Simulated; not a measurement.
Values are calculated unless marked as measured or tabulated.
At19+, 66 electrons, occupied as [Kr] 4d10 4f14 5s2 5p4 (the NIST ground configuration). Code: a radial shooting solver on a logarithmic mesh with Libxc functionals. Model: non-relativistic Kohn-Sham, TPSS, spin-polarised, spherical densities, point nucleus; open shells are filled with parallel spins first (spin-orbit coupling, left out, can overturn this in heavy ions); meta-GGA in the generalised Kohn-Sham scheme; relativity is left out, which matters for an element this heavy. Some entries of the table are withheld. Estimate them.

| orbital | occ. | eigenvalue (Ry) | <1/r> (bohr^-1) |
|---|---|---|---|
| 1s up | 1 | -6294.086 | 84.46 |
| 1s down | 1 | -6294.054 | 84.46 |
| 2s up | 1 | -1096.053 | 19.95 |
| 2s down | 1 | -1096.041 | 19.95 |
| 2p up | 3 | -1057.968 | 19.99 |
| 2p down | 3 | -1057.943 | 19.99 |
| 3s up | 1 | -289.1587 | 7.800 |
| 3s down | 1 | -289.1424 | 7.800 |
| 3p up | 3 | -270.9267 | 7.756 |
| 3p down | 3 | -270.9037 | 7.756 |
| 3d up | 5 | -237.0466 | 7.696 |
| 3d down | 5 | -237.0226 | 7.696 |
| 4s up | 1 | -89.95489 | 3.481 |
| 4s down | 1 | -89.92113 | 3.480 |
| 4p up | 3 | -81.78315 | 3.399 |
| 4p down | 3 | -81.74429 | 3.399 |
| 4d up | 5 | -66.69117 | 3.238 |
| 4d down | 5 | -66.64575 | 3.240 |
| 4f up | 7 | -46.09016 | 2.976 |
| 4f down | 7 | -46.03587 | 2.979 |
| 5s up | 1 | -38.34227 | 1.675 |
| 5s down | 1 | -38.02170 | 1.678 |
| 5p up | 3 | (1) | 1.608 |
| 5p down | 1 | (2) | 1.610 |

Answer. 
(1) 5p up eigenvalue (Ry): -35.11532
(2) 5p down eigenvalue (Ry): -34.79817

Cost: the calculation behind this took 0.23 s (wall time) on one thread (processor not recorded).
